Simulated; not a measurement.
Consider the cleavage of the Sn–Si bond: `FC[SiH2][SnH3]` + `C#CN` → `C#C[NH][SnH3]` + `FC[SiH3]`.

Isolated molecules relaxed with PBE0-D4/def2-TZVP; ΔE leaves out vibrations. CCSD(T)/CBS adds triple-zeta CCSD(T) − MP2 to the extrapolated MP2 energy (def2 sets, frozen cores). This one scheme is used for every species. DFT in def2-TZVPP. Elements past krypton have def2 core potentials. For Sn outer-core shells are correlated without core-valence functions, which leaves a few kJ/mol of doubt a bond. One conformer a species, not always the lowest.

CCSD(T)/CBS gives +21.4 kJ/mol.

Q: Another level gave +25.8 kJ/mol. Which?
A. PBE0-D4/def2-TZVPP
B. r2SCAN/def2-TZVPP
C. B2PLYP/def2-TZVPP
D. HF/def2-TZVPP

A: B. r2SCAN 25.8, B2PLYP 18.2, HF/def2-TZVPP 10.0, PBE0-D4 33.7 kJ/mol.

Largest T1 diagnostic among the species: 0.014.

In def2-TZVPP, CCSD(T) changes the Hartree–Fock value by +9.5 kJ/mol (the triples alone add −0.2 kJ/mol) and MP2 changes it by +6.0 kJ/mol.

CCSD(T)/CBS has its own doubt, a few kJ/mol and more with outer-core shells, so smaller differences from it don't rank the levels.

Wall times of runs on species here (6 to 11 atoms): PBE0-D4/def2-TZVPP single point (4 runs), 0.6 to 3.7 s each; CCSD(T)/def2-TZVPP single point (4 runs), 3.3 s to 2.7 min each. They ran on 2 to 4 threads of Arm Neoverse V1 or Arm Neoverse V2 (where recorded). Some hosts were shared with other jobs. The program was a development build.
